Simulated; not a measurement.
All-electron atom: Db1.375+ in [Rn] 5f14 6d2 7s1.625 (fractional occupations, a model configuration).

Method: non-relativistic Kohn-Sham, LDA (Slater exchange, Perdew-Wang correlation), spin-unpolarised, spherical densities, point nucleus; relativity is left out, which matters for an element this heavy; computed with a radial shooting solver on a logarithmic mesh with Libxc functionals.

Energy parts (eV):
part                       energy
total                  -955618.23
kinetic                 955389.58
electron-nucleus      -2266485.90
Hartree                 369879.03
exchange-correlation    -14400.94

Orbitals (lengths in bohr, moments of r in powers of bohr; <r^-3> diverges for s and p1/2):
| orbital | occ. | eigenvalue (eV) | <r^-3> |
|---|---|---|---|
| 1s | 2 | -132130.5 | - |
| 2s | 2 | -23550.17 | - |
| 2p | 6 | -22891.76 | 42500 |
| 3s | 2 | -6204.664 | - |
| 3p | 6 | -5871.730 | 9898 |
| 3d | 10 | -5247.436 | 1828 |
| 4s | 2 | -1683.288 | - |
| 4p | 6 | -1522.202 | 2725 |
| 4d | 10 | -1219.288 | 470.9 |
| 4f | 14 | -793.5429 | 130.2 |
| 5s | 2 | -388.3875 | - |
| 5p | 6 | -320.6013 | 728.2 |
| 5d | 10 | -198.7671 | 109.3 |
| 5f | 14 | -49.4078 | 19.71 |
| 6s | 2 | -64.9765 | - |
| 6p | 6 | -45.1563 | 115.4 |
| 6d | 2 | -16.5483 | 9.288 |
| 7s | 1.625 | -13.0431 | - |

The highest occupied level is 7s at -13.043 eV. Virial ratio -V/T = 2.00024. Summed over all electrons, <r^2> = 74.67 bohr^2, which gives a Langevin (diamagnetic) susceptibility term of -59.1 x 10^-6 cm^3/mol. The density falls to 0.001 e/bohr^3 at r = 4.67 bohr. The electron density at the nucleus is 8.383e+05 e/bohr^3.

Run time: the calculation behind this needed 0.16 s of wall time on one thread (processor not recorded).
